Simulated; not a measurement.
The americium ion Am+, configuration [Rn] 5f7 7s1 (the NIST ground configuration). All-electron calculation, Dirac Kohn-Sham, Slater X-alpha with alpha = 0.74, spin-unpolarised, spherical densities, point nucleus; open shells fill j = l - 1/2 first. Program: a radial shooting solver on a logarithmic mesh with Libxc functionals.

Normalised radial functions P(r) = r R(r) (large component), r in bohr:

```
   r/bohr * 6p1/2, o 5f5/2, + 5f7/2 (the largest magnitude, 0.931, reaches the edge; | marks zero, & curves that meet)
 0.001888                             &*
   0.0026                             &*
 0.003552                             &*
 0.004891                             & *
 0.006736                             & *
 0.009276                             &  *
  0.01267                             &   *
  0.01745                             &    *
  0.02403                             &    *
   0.0331                             &   *
  0.04522                             |&
  0.06227                          *  | &
  0.08575                      *      |   &
   0.1181                        *    |      +o
   0.1613                             |  *       +o
   0.2222                             |         *  +o
    0.306                             |    *    &
   0.4214                   *       o+|
   0.5756             o+*             |
   0.7927   o+                        |  *
    1.092   &                         |                      *
    1.503         &                   |                          *
    2.054                &            |                 *
    2.828                      &      |      *
    3.895                          &  | *
    5.364                            &*
    7.328                             &
    10.09                             &
```

6p1/2: eigenvalue -37.100 eV, 4 radial nodes at r = 0.0495, 0.147, 0.340, 0.764 bohr, <r> = 1.55 bohr, 90 % of the charge inside 2.24 bohr. 5f5/2: eigenvalue -9.109 eV, 1 radial node at r = 0.405 bohr, <r> = 1.32 bohr, 90 % of the charge inside 2.16 bohr. 5f7/2: eigenvalue -7.930 eV, 1 radial node at r = 0.412 bohr, <r> = 1.37 bohr, 90 % of the charge inside 2.27 bohr.

The run behind this needed 0.29 s (wall time) on one thread (processor not recorded).
